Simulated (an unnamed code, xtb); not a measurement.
**CHAlNSe: which of two structures lies lower**

We compare I, a doublet given by its coordinates, with II, `N#[C][AlH][Se]`, a doublet. Both are isolated molecules in the gas phase, relaxed with PBE0-D3(BJ)/def2-SVP.

I (Å):

```csv
atom,x (Å),y (Å),z (Å)
C,-0.0085,-4.8841,2.0720
Al,-0.7873,-2.1597,3.0678
N,-0.2759,-3.7864,2.4206
Se,0.2328,-0.3808,1.9831
H,-0.4722,0.6010,2.8235
```

Close contacts (Å): C1–N3 1.18, Al2–N3 1.82, Al2–Se4 2.32, Se4–H5 1.47.

II (Å):

```tsv
atom	x (Å)	y (Å)	z (Å)
C	-0.7479	-1.4241	1.4961
Al	0.1512	-2.3615	2.9341
N	-1.2915	-0.8645	0.6350
Se	-1.1434	-3.8731	4.0709
H	1.6615	-2.0909	3.2813
```

Energies in hartree; the thermal terms are from PBE0-D3(BJ)/def2-SVP harmonic frequencies (ideal gas, rigid rotor, one conformer each, 298.15 K, 1 atm) and include the zero-point energy:

```
                               I            II
E, CCSD(T)/def2-SVP  −2734.825781  −2734.832361
    E, MP2/def2-SVP  −2734.786103  −2734.794390
  E, MP2/def2-TZVPP  −2735.384038  −2735.387800
  zero-point energy      0.016015      0.015808
       H(298 K) − E      0.022745      0.022241
       G(298 K) − E     −0.015347     −0.015345
```

Problem. Correct the CCSD(T) difference for the basis set by the MP2 change, then work out ΔE, ΔE₀, ΔH and ΔG for I → II in kcal/mol (1 Eh = 627.51 kcal/mol) and the equilibrium ratio [II]/[I].

Solution. 1. Differences II − I: CCSD(T) −0.006580, MP2 in the small set −0.008287, MP2 in the large set −0.003762 Eh.
2. ΔE = −0.006580 + (−0.003762 − (−0.008287)) = −0.002055 Eh = −1.29 kcal/mol.
3. ΔE₀ = ΔE + ΔZPE = −0.002055 + (−0.000207) Eh = −1.42 kcal/mol.
4. ΔH = ΔE + (−0.000504) Eh = −1.61 kcal/mol.
5. ΔG = ΔE + (+0.000002) Eh = −1.29 kcal/mol, so ΔS = (ΔH − ΔG)/T = −4.5 J/(mol K).
6. kT = 0.9442 mEh, so K = [II]/[I] = exp(−ΔG/kT) = exp(+2.17) ≈ 8.8.

Structure II is favoured at this temperature. An error of 1 kcal/mol in ΔG would change K by a factor of 5.4. r2SCAN-D4/def2-SVP, PBE0-D3(BJ)/def2-SVP gave ΔE the other sign. Mirror images and further conformers aren't counted.

Other levels gave ΔE = −21.3 (GFN2-xTB); −24.5 (HF/STO-3G, GFN2-xTB geometries); +2.2 (r2SCAN-D4/def2-SVP, GFN2-xTB geometries); +0.6 (PBE0-D3(BJ)/def2-SVP); −2.1 (HF/def2-SVP); −5.2 (MP2/def2-SVP); −4.1 (CCSD(T)/def2-SVP) kcal/mol. Open shells are spin-unrestricted. The correlated steps freeze 16 core orbitals; the filled d shell of Se is correlated, in a basis made for valence electrons. Programs: unnamed code, xtb 6.7.1.

Wall time of the runs with 5 atoms in the input: unnamed code (12 runs), 1.3 s to 1.8 min each. They ran on one thread of Arm Neoverse V1. The times give a sense of scale. The hosts were shared, and the unnamed code was a development build.
